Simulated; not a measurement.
Reactions of `[F][Sn]([F])([F])[GeH3]`.

Calculated with an electronic-structure code (gas phase, PBE0-D4/def2-TZVP geometries, no zero-point term in ΔE). CCSD(T)/CBS is the MP2 limit (def2-TZVPP, def2-QZVPP) plus CCSD(T) − MP2 in def2-TZVPP, frozen cores. This one scheme is used for every species. Double bonds are as drawn, so ΔE can hold a change between cis and trans. DFT in def2-TZVPP. Elements past krypton have def2 core potentials. For Br, Ge, Sn, Te outer-core shells are correlated without core-valence functions, which leaves a few kJ/mol of doubt a bond. Scalar relativity is left out up to krypton. One conformer a species, not always the lowest.

```json
{"reaction": "`[F][Sn]([F])([F])[GeH3]` + HBr → `[F][Sn]([F])([F])[Br]` + GeH₄", "r2SCAN-D4 (kcal/mol)": "-4.1", "ωB97M-V (kcal/mol)": "-3.7", "CCSD/CBS(def2) (kcal/mol)": "-4.1"}
{"reaction": "`[F][Sn]([F])([F])[GeH3]` + `CO[SiH2]SC` → `CO[SiH2][GeH3]` + `C[S][Sn]([F])([F])[F]`", "r2SCAN-D4 (kcal/mol)": "16.3", "ωB97M-V (kcal/mol)": "17.4", "CCSD/CBS(def2) (kcal/mol)": "16.5"}
{"reaction": "`[F][Sn]([F])([F])[GeH3]` + `C[NH][GeH3]` → `[GeH3][NH][GeH3]` + `[CH3][Sn]([F])([F])[F]`", "r2SCAN-D4 (kcal/mol)": "-5.9", "ωB97M-V (kcal/mol)": "-6.7", "CCSD/CBS(def2) (kcal/mol)": "-8.0"}
{"reaction": "`[F][Sn]([F])([F])[GeH3]` + H₂Te → `[GeH3][TeH]` + `[F][SnH]([F])[F]`", "r2SCAN-D4 (kcal/mol)": "1.0", "ωB97M-V (kcal/mol)": "0.8", "CCSD/CBS(def2) (kcal/mol)": "0.8"}
{"reaction": "`[F][Sn]([F])([F])[GeH3]` + `CO[SiH](C)S` → `[F][Sn]([F])([F])[SH]` + `CO[SiH](C)[GeH3]`", "r2SCAN-D4 (kcal/mol)": "17.2", "ωB97M-V (kcal/mol)": "18.1", "CCSD/CBS(def2) (kcal/mol)": "17.4"}
{"reaction": "`[F][Sn]([F])([F])[GeH3]` + `C1[SiH2][SiH2]1` → `[F][SnH]([F])[F]` + `[GeH3][CH]1[SiH2][SiH2]1`", "r2SCAN-D4 (kcal/mol)": "15.6", "ωB97M-V (kcal/mol)": "14.4", "CCSD/CBS(def2) (kcal/mol)": "13.9"}
{"reaction": "`[F][Sn]([F])([F])[GeH3]` + `N/C(Cl)=C\\O` → `N/C(Cl)=[CH]/[GeH3]` + `[OH][Sn]([F])([F])[F]`", "r2SCAN-D4 (kcal/mol)": "1.3", "ωB97M-V (kcal/mol)": "1.4", "CCSD/CBS(def2) (kcal/mol)": "-1.0"}
{"reaction": "`[F][Sn]([F])([F])[GeH3]` + `CO/C(F)=[CH]/[AlH2]` → `C[O][Sn]([F])([F])[GeH3]` + `FC(F)=[CH][AlH2]`", "r2SCAN-D4 (kcal/mol)": "14.2", "ωB97M-V (kcal/mol)": "13.1", "CCSD/CBS(def2) (kcal/mol)": "12.7"}
{"reaction": "`[F][Sn]([F])([F])[GeH3]` + `CS[Si](F)(F)Cl` → `F[Si](F)(Cl)[GeH3]` + `C[S][Sn]([F])([F])[F]`", "r2SCAN-D4 (kcal/mol)": "14.4", "ωB97M-V (kcal/mol)": "14.9", "CCSD/CBS(def2) (kcal/mol)": "14.1"}
{"reaction": "`[F][Sn]([F])([F])[GeH3]` + HCl → `[F][Sn]([F])([F])[Cl]` + GeH₄", "r2SCAN-D4 (kcal/mol)": "-0.1", "ωB97M-V (kcal/mol)": "0.2", "CCSD/CBS(def2) (kcal/mol)": "0.5"}
```

Problem. Give the CCSD(T)/CBS values in the same order. (Estimate.)

Solution. Computed: -4.1, 16.1, -8.3, 0.7, 17.0, 13.4, -1.6, 12.8, 13.7, 0.4 kcal/mol.

Largest T1 diagnostic: 0.015, for `[OH][Sn]([F])([F])[F]`.

Wall times of runs on species here (2 to 15 atoms): PBE0-D4/def2-TZVPP single point (28 runs), 0.2 to 12 s each on 2 to 8 threads, plus one NVIDIA H100 GPU for 3 of the runs; CCSD(T)/def2-QZVPP single point (4 runs), 0.95 to 33 s each on 2 threads; B97M-V/def2-TZVPP single point (24 runs), 0.7 to 14 s each on 2 to 8 threads, plus one NVIDIA H100 GPU for 2 of the runs; MP2/def2-QZVPP single point (24 runs), 6 to 47 s each on 2 to 8 threads, plus one NVIDIA H100 GPU for 3 of the runs; PBE0-D4/def2-TZVP relaxation (28 runs), 0.65 to 67 s each on 2 to 8 threads, plus one NVIDIA H100 GPU for 3 of the runs; CCSD(T)/def2-TZVPP single point (28 runs), 0.25 s to 8.5 min each on 2 to 8 threads, plus one NVIDIA H100 GPU for 3 of the runs. They ran on various AMD EPYC, Arm Neoverse and Intel Xeon processors (where recorded). Some hosts and some GPUs were shared, and the program was a development build.
